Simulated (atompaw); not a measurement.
## titanium: variants of one PAW (atompaw) potential

Base potential:

* Element: Ti
* Generator: atompaw 4.2.0.5
* Type: PAW
* Functional: PBEsol
* Relativity: scalar-relativistic
* Frozen core: [Ar]
* Valence charge: 4
* Reference configuration: 3d2 4s0 4p0 (charge +2)
* Partial waves: 4s (bound, empty): rc 2.80 bohr; 4s channel at 2.9 Ry: rc 2.65 bohr; 4p (bound, empty): rc 2.80 bohr; 4p channel at -0.3 Ry: rc 2.80 bohr; 3d (bound): rc 1.20 bohr; 3d channel at 0.35 Ry: rc 2.80 bohr
* Local potential: troulliermartins scheme with l = 3 at -0.5 Ry, radius 2.50 bohr
* Core correction: smooth core density matched at 1.60 bohr
* Augmentation charge: sinc compensation charge, radius 2.05 bohr; PAW radius 2.80 bohr; waves and projectors: custom rrkj vanderbiltortho

All-electron outer shells of the reference configuration (PBEsol, scalar-relativistic, ld1.x):

| shell | level (eV) | outermost node (bohr) | outermost maximum (bohr) |
| --- | --- | --- | --- |
| 3p | -54.64 | 0.37 | 0.90 |
| 3d | -19.62 | – | 0.97 |
| 4s | -16.65 | 1.23 | 2.58 |
| 4p | -12.19 | 1.35 | 3.07 |

Cutoffs, loose and tight: the cutoffs (Ry, on a coarse ladder) from which the occupation-weighted sum of valence levels, in a spherical-Bessel basis at the reference potential, stays within 10 and 1 mRy of its value at 400 Ry. They see the waves, projectors and local potential, not the compensation charge or the core. A dash means not determined.

A true bound ghost makes a file unfit for plane-wave use even where its test errors are small: the radial tests pick states by their node count and pass the ghost by.

```tsv
change	outcome	cutoff, loose	cutoff, tight	bound ghosts
base	generated	70 Ry	100 Ry	none
reference 3d2 4s2 4p0	generated	60 Ry	90 Ry	p
functional LDA (PW92)	generated	70 Ry	100 Ry	none
wave 4p (bound): rc 2.80 bohr becomes 4p (bound): rc 2.04 bohr	failed: atompaw: The overlap operator has at least one negative eigenvalue!	–	–	–
all radii scaled by about 1.21 (s 3.38, p 3.38, d 1.46 bohr); local potential troulliermartins scheme with l = 3 at -0.5 Ry, radius 3.02 bohr; augmentation sinc compensation charge, radius 2.48 bohr; PAW radius 3.38 bohr; waves and projectors: custom rrkj vanderbiltortho; core correction smooth core density matched at 1.94 bohr	generated	45 Ry	70 Ry	none
local potential bessel scheme, radius 2.50 bohr	generated	70 Ry	100 Ry	none
wave 3d channel at 0.35 Ry: rc 2.80 bohr becomes 3d channel at -1.31 Ry: rc 2.80 bohr	failed: atompaw: The overlap operator has at least one negative eigenvalue!	–	–	–
augmentation sinc compensation charge, radius 2.05 bohr; PAW radius 2.80 bohr; waves and projectors: custom polynom2 7 10 vanderbiltortho	generated	300 Ry	over 300 Ry	none
core correction smooth core density matched at 1.78 bohr	generated	70 Ry	100 Ry	none
augmentation sinc compensation charge, radius 2.05 bohr; PAW radius 2.80 bohr; waves and projectors: custom rrkj gramschmidtortho	generated	70 Ry	100 Ry	none
non-relativistic	generated	70 Ry	100 Ry	none
```

Problem. What comes out with this change to the base: local potential troulliermartins scheme with l = 3 at -0.5 Ry, radius 1.48 bohr?

Solution. outcome: generated; cutoff, loose: 70 Ry; cutoff, tight: 100 Ry; bound ghosts: s, p.

Time and hardware: 12 timed runs behind this (2 unconverged or failed) lasted 0.7 to 29 s of wall time each (median 3.1 s), on one thread (processor not recorded).
